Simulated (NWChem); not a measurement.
Molecule: CH7GaS; SMILES of its parts S.[CH3][GaH2]

```xyz
10

Ga    -0.4623    -0.7213    -0.0001
H     -1.2805    -0.6553     1.3586
H     -1.2640    -0.6406    -1.3678
C      1.3958    -1.4471     0.0072
H      1.9604    -1.1417    -0.8804
H      1.3458    -2.5433     0.0028
H      1.9507    -1.1485     0.9031
S      0.0809     1.9412     0.0171
H      1.0016     1.9580     1.0040
H      1.0140     1.9679    -0.9578
```
Atoms are numbered in this order, from 1.

Coordinates come from a B3LYP/6-31G* (spherical d) optimisation.

**Question.** Give the principal values of the shielding tensors (ppm) of Ga1, C4, S8 from LDA (Slater exchange, VWN5)/pcSseg-1, GIAO (NWChem), with their diamagnetic and paramagnetic parts as GIAO splits them.

**Answer.** 
```
atom     σ11     σ22     σ33  isotropic  diamagnetic  paramagnetic
----  ------  ------  ------  ---------  -----------  ------------
Ga1   1075.9  1309.5  1358.2     1247.9       2639.0       -1391.2
C4     167.0   188.3   194.5      183.3        252.1         -68.8
S8     550.9   640.2   797.2      662.8       1056.1        -393.3
```
